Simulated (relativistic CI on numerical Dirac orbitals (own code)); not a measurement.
## Slater and spin-orbit integrals, Rg46+

These numbers are calculated, not measured: Dirac-Coulomb-Breit CI, orbitals from a KLI potential per configuration, a model potential for QED, unscaled Slater integrals (own radial code, finite nucleus).

Slater integrals F^k, G^k are unscaled and averaged over j, outside the closed core [Kr] 4d10; ζ comes from projecting the Hamiltonian with its Breit term on Σ l·s of the shell.

- 4f14 5s2 5p3: F^2(5p,5p) = 217450, ζ(5p) = 1.3591e+06 cm⁻¹; <r>(5p) = 0.4727, <r^2>(5p) = 0.2512 (bohr units).
- 4f14 5s2 5p2 5d: F^2(5p,5p) = 217460, ζ(5p) = 1.3607e+06, F^2(5p,5d) = 207350, G^1(5p,5d) = 253840, G^3(5p,5d) = 162830, ζ(5d) = 136860 cm⁻¹; <r>(5p) = 0.4726, <r^2>(5p) = 0.2511, <r>(5d) = 0.5069, <r^2>(5d) = 0.2897 (bohr units).
- 4f14 5s 5p4: F^2(5p,5p) = 217490, G^1(5s,5p) = 270120, ζ(5p) = 1.3555e+06 cm⁻¹; <r>(5s) = 0.431, <r^2>(5s) = 0.2076, <r>(5p) = 0.4726, <r^2>(5p) = 0.251 (bohr units).

Averages of the first 10 configurations, taken without configuration mixing, which lowers the lowest level and can move excited configurations by several eV; other configurations of the list can lie among them:

```json
{"Configuration": "4f14 5s2 5p3", "Parity": "odd", "States": "20", "Average energy above the lowest level (eV)": "253.3"}
{"Configuration": "4f14 5s2 5p2 5d", "Parity": "even", "States": "150", "Average energy above the lowest level (eV)": "532.8"}
{"Configuration": "4f14 5s 5p4", "Parity": "even", "States": "30", "Average energy above the lowest level (eV)": "536.7"}
{"Configuration": "4f14 5s2 5p 5d2", "Parity": "odd", "States": "270", "Average energy above the lowest level (eV)": "815.2"}
{"Configuration": "4f14 5p5", "Parity": "odd", "States": "6", "Average energy above the lowest level (eV)": "829.6"}
{"Configuration": "4f14 5s2 5p2 5f", "Parity": "odd", "States": "210", "Average energy above the lowest level (eV)": "763.9"}
{"Configuration": "4f14 5s 5p3 5d", "Parity": "odd", "States": "400", "Average energy above the lowest level (eV)": "812.3"}
{"Configuration": "4f14 5s2 5p2 5g", "Parity": "even", "States": "270", "Average energy above the lowest level (eV)": "968.4"}
{"Configuration": "4f14 5s2 5p 5f2", "Parity": "odd", "States": "546", "Average energy above the lowest level (eV)": "1275.1"}
{"Configuration": "4f14 5s 5p3 5f", "Parity": "even", "States": "560", "Average energy above the lowest level (eV)": "1043.9"}
```

Run time: the run behind this took 1.8 s on one thread (processor not recorded).
